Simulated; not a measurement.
Isomers of C₅H₈O₂, relaxed with PBE0-D4/def2-TZVP; electronic energies, one conformer each and not always the lowest. Functionals use def2-TZVPP; CBS adds triple-zeta CCSD(T) − MP2 to the MP2 limit of def2-TZVPP and def2-QZVPP.

(1) Order them by energy at frozen-core CCSD(T)/CBS, lowest first. (Estimate.)
A. `CC1CCC(=O)O1`
B. `CC1(C)COC1=O`
C. `O=C1CCCCO1`
D. `COC(=O)C1CC1`
E. `C=CCOC(C)=O`
F. `C=CC(=O)OCC`

(2) How do r2SCAN-D4, B2PLYP, PBE0-D4, PBE-D4 place them (kJ/mol, against `CC1CCC(=O)O1`)? (Best estimate.)

## Answers

(1) A (0.0 kJ/mol), C (24.1 kJ/mol), B (64.9 kJ/mol), F (76.6 kJ/mol), E (82.4 kJ/mol), D (106.8 kJ/mol).

(2) Computed: 
```csv
isomer,r2SCAN-D4,B2PLYP,PBE0-D4,PBE-D4
`C=CCOC(C)=O`,87.7,74.2,98.1,87.7
`C=CC(=O)OCC`,79.2,67.2,91.5,80.1
`COC(=O)C1CC1`,100.9,99.4,104.5,100.9
`O=C1CCCCO1`,24.4,23.7,22.8,23.1
`CC1(C)COC1=O`,66.8,64.7,66.9,60.0
```

Wall times of runs on species here: PBE0-D4/def2-TZVP vibrational analysis (3 runs), 2.1 to 4.7 min each. They ran on 2 to 8 threads of AMD EPYC 7R13 or Arm Neoverse V1, plus one NVIDIA H100 GPU for 2 of the runs. Shared hosts and GPUs; development build.
